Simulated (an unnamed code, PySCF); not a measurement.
NMP (C5H9NO), SMILES CN1CCCC1=O. Atoms are numbered in the order given.

```xyz
16

C      2.1154    -0.1109     0.0736
N      0.7020     0.1200    -0.0747
C      0.1542     0.9958    -1.0931
C     -1.3316     1.1081    -0.7011
C     -1.6088    -0.2025     0.0442
C     -0.2442    -0.6213     0.5919
O     -0.0175    -1.4676     1.4331
H      2.6483     0.8218     0.3274
H      2.5587    -0.5189    -0.8535
H      2.2529    -0.8392     0.8845
H      0.2831     0.5585    -2.1042
H      0.6691     1.9714    -1.0939
H     -1.4664     1.9627    -0.0198
H     -1.9815     1.2706    -1.5723
H     -2.3433    -0.1259     0.8575
H     -1.9532    -1.0036    -0.6328
```

The structure is a stationary point at B3LYP-D3(BJ)/def2-SVP. The values are those of a single conformer.

Two levels are set side by side: PBE-D3(BJ)/def2-SVP (unnamed code) and B3LYP-D3(BJ)/def2-SVP (unnamed code). Each level has its own optimised geometry; the coordinates shown are those of the second. Frequencies come from the Hessian of PySCF at each geometry. Differences are taken from unrounded values.

```csv
quantity,B3LYP-D3(BJ)
mean bond length (Å),1.250
bond C1–N2 (Å),1.440
bond N2–C3 (Å),1.451
bond N2–C6 (Å),1.375
bond C3–C4 (Å),1.541
bond C4–C5 (Å),1.533
bond C5–C6 (Å),1.529
bond C6–O7 (Å),1.215
bond C1–H8 (Å),1.104
bond C1–H9 (Å),1.106
bond C1–H10 (Å),1.099
bond C3–H11 (Å),1.109
bond C3–H12 (Å),1.103
bond C4–H13 (Å),1.101
bond C4–H14 (Å),1.099
bond C5–H15 (Å),1.099
bond C5–H16 (Å),1.104
highest harmonic wavenumber (cm⁻¹),3147
mean harmonic wavenumber (cm⁻¹),1447
zero-point energy (kcal/mol),86.87
```

Problem. What does PBE-D3(BJ) give, and how far is it from B3LYP-D3(BJ)? (An estimate is asked for; the answer gives what the named calculation found.)

Solution. 
| quantity | PBE-D3(BJ) | PBE-D3(BJ) minus B3LYP-D3(BJ) |
|---|---|---|
| mean bond length (Å) | 1.257 | 0.006 |
| bond C1–N2 (Å) | 1.440 | 0.000 |
| bond N2–C3 (Å) | 1.452 | 0.001 |
| bond N2–C6 (Å) | 1.384 | 0.009 |
| bond C3–C4 (Å) | 1.543 | 0.003 |
| bond C4–C5 (Å) | 1.534 | 0.001 |
| bond C5–C6 (Å) | 1.533 | 0.004 |
| bond C6–O7 (Å) | 1.224 | 0.010 |
| bond C1–H8 (Å) | 1.112 | 0.008 |
| bond C1–H9 (Å) | 1.113 | 0.008 |
| bond C1–H10 (Å) | 1.108 | 0.009 |
| bond C3–H11 (Å) | 1.118 | 0.009 |
| bond C3–H12 (Å) | 1.112 | 0.008 |
| bond C4–H13 (Å) | 1.109 | 0.008 |
| bond C4–H14 (Å) | 1.107 | 0.008 |
| bond C5–H15 (Å) | 1.106 | 0.008 |
| bond C5–H16 (Å) | 1.112 | 0.008 |
| highest harmonic wavenumber (cm⁻¹) | 3076 | -71 |
| mean harmonic wavenumber (cm⁻¹) | 1408 | -38 |
| zero-point energy (kcal/mol) | 84.57 | -2.30 |

Exact exchange shortens and stiffens bonds; PBE has none. Differences between two approximate levels are no errors against the true value.
